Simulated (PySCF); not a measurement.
## C₆ coefficients of unlike pairs at PBE

Calculated with PySCF 2.14 from the dipole response of each species, C₆(A,B) = (3/π) ∫ α_A(iu) α_B(iu) du, in atomic units, from isotropic polarisabilities. For ions this is the dispersion term alone; charge-induced terms of lower order in 1/R come first.

```csv
species,configuration,basis,relativity,α (bohr³),C₆ (like pair)
Li⁺,1s2 (1S),"x2c-QZVPPall with one added diffuse shell each of s, p type (7s5p2d1f)",spin-free X2C,0.2070,0.08447
Rn³⁺,[Xe] 4f14 5d10 6s2 6p3 (4S),aug-cc-pVQZ-PP with ECP60MDF (7s7p5d3f2g),core potential,11.07,78.36
Re,[Xe] 4f14 5d5 6s2 (6S),aug-cc-pwCVTZ-PP with ECP60MDF (8s8p7d4f3g),core potential,65.71,767.6
Si²⁺,[Ne] 3s2 (1S),dyall-acv3z (19s12p6d4f),none,11.69,40.12
```

Question: Estimate C₆ for Re with Li⁺.

Answer: The integral gives 5.239. The combination rule 2 C_A C_B / (C_A α_B/α_A + C_B α_A/α_B) gives 4.437 and the geometric mean 8.052.

No spin-orbit coupling is included, so Rn³⁺, close to jj coupling, stand for model states.

The other pairs:

```json
{"pair": "Si²⁺, Rn³⁺", "C₆": "52.10"}
{"pair": "Re, Rn³⁺", "C₆": "215.8"}
{"pair": "Si²⁺, Re", "C₆": "172.6"}
{"pair": "Rn³⁺, Li⁺", "C₆": "2.307"}
{"pair": "Si²⁺, Li⁺", "C₆": "1.292"}
```
